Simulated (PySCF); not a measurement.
## Substituent effects on chemical shifts

Parent skeleton `[CH3:1][CH2:2][CH:3]1[CH2:4][O:5][SiH2:6][O:7]1`; one hydrogen on atom 3 is replaced by X. Hydrogens on one atom are averaged.

All values are calculated (PySCF 2.14): GFN2-xTB geometry, PBE0/pcSseg-1 with gauge-including orbitals. In vacuum, no relativistic terms, one averaged value for each set of equivalent atoms, one conformer.

Chemical shifts δ = σref − σ; TMS for 13C, 29Si, 1H; 17O against H2O, all at this level.

(1) Give δ (ppm) for X = SSiH3, CH=NMe, isopropenyl, CHCl2, OCHO, CH2CN, C2H5, CHF2, OSiH3.

(2) Which position responds most, and to which substituents?

Answers

(1) 
```tsv
X	SMILES	C1	C2	C3	C4	O5	Si6	O7	H(C1)	H(C2)
SSiH3	CC[C@]1(S[SiH3])CO[SiH2]O1	12.0	41.6	91.8	80.3	35.5	-0.9	107.7	1.17	2.05
CH=NMe	CC[C@@]1(/C=N/C)CO[SiH2]O1	10.9	40.6	84.3	79.4	39.0	-3.1	67.4	1.14	1.71
isopropenyl	C=C(C)[C@@]1(CC)CO[SiH2]O1	9.6	43.1	84.7	76.7	43.6	-2.7	64.6	1.05	1.64
CHCl2	CC[C@]1(C(Cl)Cl)CO[SiH2]O1	8.4	35.2	84.7	73.2	30.6	0.5	72.8	1.14	1.96
OCHO	CC[C@]1(OC=O)CO[SiH2]O1	9.2	39.7	108.7	78.2	39.3	2.0	100.9	1.35	1.70
CH2CN	CC[C@@]1(CC#N)CO[SiH2]O1	9.2	33.6	80.5	78.0	32.5	-2.4	71.0	1.21	1.89
C2H5	CCC1(CC)CO[SiH2]O1	10.1	33.4	81.6	78.3	31.0	-5.1	76.3	0.96	1.67
CHF2	CC[C@]1(C(F)F)CO[SiH2]O1	8.7	33.2	80.8	69.8	24.7	-1.4	58.6	1.20	1.77
OSiH3	CC[C@@]1(O[SiH3])CO[SiH2]O1	10.5	38.7	104.7	79.0	30.9	-0.2	111.3	1.06	1.88
```

(2) O7: from 58.6 ppm with CHF2 to 111.3 ppm with OSiH3.

Experimental scales use liquid or dissolved standards, which lie at an offset from isolated H2O (liquid H2O: subtract about 36 ppm).

Timing: 9 timed runs behind this (PBE0/pcSseg-1 NMR shielding; inputs of 20 to 24 atoms) took 2.1 to 2.8 min of wall time each (median 2.5 min), on one thread of Intel Xeon at 2.5 GHz. The hosts were shared, so the times are rough.
